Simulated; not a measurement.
**Molecular dynamics of ClH$_{5}$OSi$_{2}$**

Input file:

```yaml
crystal:
  periodic: [false, false, false]
  atoms:
    - { symbol: Si, position_ang: [-0.227269, -0.061617, 0.104402] }
    - { symbol: H, position_ang: [0.464257, -0.074814, 1.467272] }
    - { symbol: Cl, position_ang: [1.224029, -0.327893, -1.423944] }
    - { symbol: O, position_ang: [-0.953308, 1.47373, -0.068101] }
    - { symbol: Si, position_ang: [-2.400537, 1.500408, -0.998079] }
    - { symbol: H, position_ang: [-3.457267, 1.127374, 0.012297] }
    - { symbol: H, position_ang: [-2.634325, 2.775122, -1.475033] }
    - { symbol: H, position_ang: [-2.360195, 0.454297, -2.033671] }
    - { symbol: H, position_ang: [-1.117186, -1.266889, 0.06553] }
basis:
  gaussian: { orbitals: STO-3G }
hamiltonian:
  xc: pbe
  dispersion: d4
md:
  timestep: 4.0
  n_steps: 40
  ensemble: nvt_nose_hoover
  temperature: 1500.0
  initial_velocities: maxwell_boltzmann
  seed: 989406
```

Run as:

```bash
$ dft run input.yaml --threads 1 --pin off --max-ram 2048MiB --backend cpu --events-out ev --progress --plain --runs-dir out
```

It goes on from the last frame of an earlier run, with new velocities.

Output, in part (step lines, the closing report, with atoms numbered from 0):

```
md step     0: t =     0.00 fs  T =  1500.0 K  F+E_penalty+E_count = -30044.33812093 eV  E_kin = 1.357230 eV  conserved = -30042.98089094 eV  (21 SCF iters)
[... lines left out ...]
Total energy: -30017.22943064 eV, -1103.1128351671 hartree
Atom 0 at    -0.227036    -0.178595     0.081947 Å, force    -0.548037    -0.092811     0.168591 eV/Å
Atom 1 at    14.022288     1.328184    19.366483 Å, force    -0.000259     0.000048    -0.000327 eV/Å
Atom 2 at     1.285151    -0.242289    -1.414192 Å, force     0.345167    -0.010338    -0.344079 eV/Å
Atom 3 at    -1.282488     0.848294    -0.892718 Å, force     0.237099     0.554145     0.199142 eV/Å
Atom 4 at    -1.863746     2.240914    -1.451151 Å, force    -0.037925    -0.452027    -0.027092 eV/Å
Atom 5 at    -8.175822   -33.710658    30.364860 Å, force     0.000001     0.000035    -0.000037 eV/Å
Atom 6 at    -5.141358    34.067748   -10.785863 Å, force     0.000025    -0.000166     0.000057 eV/Å
Atom 7 at   -12.623228   -10.433984    -6.953390 Å, force     0.000555     0.000338     0.000476 eV/Å
Atom 8 at    -9.074070     1.307321    -7.961141 Å, force     0.003374     0.000776     0.003268 eV/Å
Dipole moment:     0.598127     1.227934    -1.579992 e Å
```

The steps, from the saved trajectory:

| time (fs) | T (K) | potential energy less start (eV) | conserved less start (meV/atom) |
| --- | --- | --- | --- |
| 0 | 1500 | 0.000 | 0.00 |
| 4 | 3815 | 3.191 | 587.53 |
| 8 | 15541 | 9.719 | 2502.26 |
| 12 | 14171 | 9.581 | 2400.54 |
| 16 | 19845 | 12.249 | 3378.89 |
| 20 | 50499 | 14.591 | 7135.04 |
| 24 | 41400 | 15.035 | 7126.38 |
| 28 | 34643 | 13.932 | 7146.08 |
| 32 | 30301 | 16.657 | 7638.97 |
| 36 | 32297 | 16.398 | 8333.72 |
| 40 | 25956 | 17.854 | 8333.75 |
| 44 | 21424 | 20.019 | 8513.19 |
| 48 | 16855 | 21.422 | 8534.19 |
| 52 | 15872 | 19.744 | 8527.12 |
| 56 | 40964 | 27.710 | 12461.17 |
| 60 | 141178 | 23.245 | 24621.32 |
| 64 | 95433 | 23.137 | 24640.33 |
| 68 | 66029 | 22.551 | 24630.44 |
| 72 | 47395 | 22.861 | 24663.58 |
| 76 | 34815 | 23.338 | 24723.38 |
| 80 | 26129 | 23.120 | 24720.78 |
| 84 | 20255 | 22.171 | 24668.52 |
| 88 | 15566 | 22.140 | 24661.98 |
| 92 | 11979 | 22.531 | 24683.59 |
| 96 | 9748 | 22.217 | 24675.90 |
| 100 | 8063 | 22.398 | 24721.15 |
| 104 | 6845 | 22.881 | 24806.93 |
| 108 | 5398 | 23.107 | 24806.84 |
| 112 | 5024 | 21.966 | 24740.03 |
| 116 | 7702 | 24.524 | 25409.03 |
| 120 | 21425 | 26.649 | 27299.19 |
| 124 | 16620 | 27.105 | 27252.43 |
| 128 | 13449 | 27.053 | 27250.34 |
| 132 | 10813 | 27.081 | 27250.54 |
| 136 | 8696 | 27.145 | 27251.51 |
| 140 | 7095 | 27.133 | 27250.82 |
| 144 | 5842 | 27.117 | 27250.37 |
| 148 | 4815 | 27.147 | 27250.75 |
| 152 | 4005 | 27.168 | 27251.03 |
| 156 | 3397 | 27.145 | 27250.80 |
| 160 | 2916 | 27.109 | 27250.33 |

All steps were run. The conserved energy changed by up to 27000 meV per atom, so the integration failed: the time step of 4 fs is too long for the fastest motions that this run met, and the later frames carry no physical meaning.

Parted: Si1–H2 1.53 → 24.03 Å, Si1–H9 1.50 → 12.05 Å, Si5–H6 1.51 → 48.42 Å, Si5–H7 1.38 → 33.33 Å, Si5–H8 1.47 → 17.51 Å. It ends as ClOSi2 + H + H + H + H + H. Pairs count as bonded within 1.25 times the sum of covalent radii (0.12 Å more for H–H).

Last frame:

```xyz
9
Properties=species:S:1:pos:R:3
Si -0.227 -0.179 0.082
H 14.022 1.328 19.366
Cl 1.285 -0.242 -1.414
O -1.282 0.848 -0.893
Si -1.864 2.241 -1.451
H -8.176 -33.711 30.365
H -5.141 34.068 -10.786
H -12.623 -10.434 -6.953
H -9.074 1.307 -7.961
```

The run took 13 min on 1 thread of Arm Neoverse V1, with other jobs on the host, peak memory 0.094 GiB.
